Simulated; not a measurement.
Input:

```yaml
crystal:
  periodic: [false, false, false]
  atoms:
    - { symbol: B, position_ang: [0.0, 0.0, 0.0] }
    - { symbol: F, position_ang: [0.0, 0.0, 1.67] }
    - { symbol: O, position_ang: [1.2211, 0.0, -0.705] }
    - { symbol: H, position_ang: [1.5209, -0.9519, -0.8599] }
    - { symbol: O, position_ang: [-1.2211, 0.0, -0.705] }
    - { symbol: H, position_ang: [-1.7308, -0.8467, -0.4965] }
    - { symbol: H, position_ang: [0.0668, 1.4124, 0.4698] }
    - { symbol: H, position_ang: [0.0526, 1.1131, 1.3144] }
basis:
  gaussian: { orbitals: cc-pVDZ }
hamiltonian:
  xc: b3lyp
relax:
  f_tol: 0.15
  max_steps: 25
  restrain:
    - { distance: [0, 6], at: 1.19, k: 30.0 }
    - { distance: [7, 1], at: 0.92, k: 30.0 }
    - { distance: [0, 1], at: 2.52, k: 30.0 }
    - { distance: [7, 6], at: 1.86, k: 30.0 }
```

Command:

```bash
$ dft run input.yaml --threads 1 --pin off --max-ram 2048MiB --backend cpu --events-out ev --progress --plain --runs-dir out
```

Hardware: 1 thread of Arm Neoverse V1, on a shared host.

Roughly how long does this run take, and how much memory?

25 s, with a peak of 0.13 GiB, for 9 ionic steps.
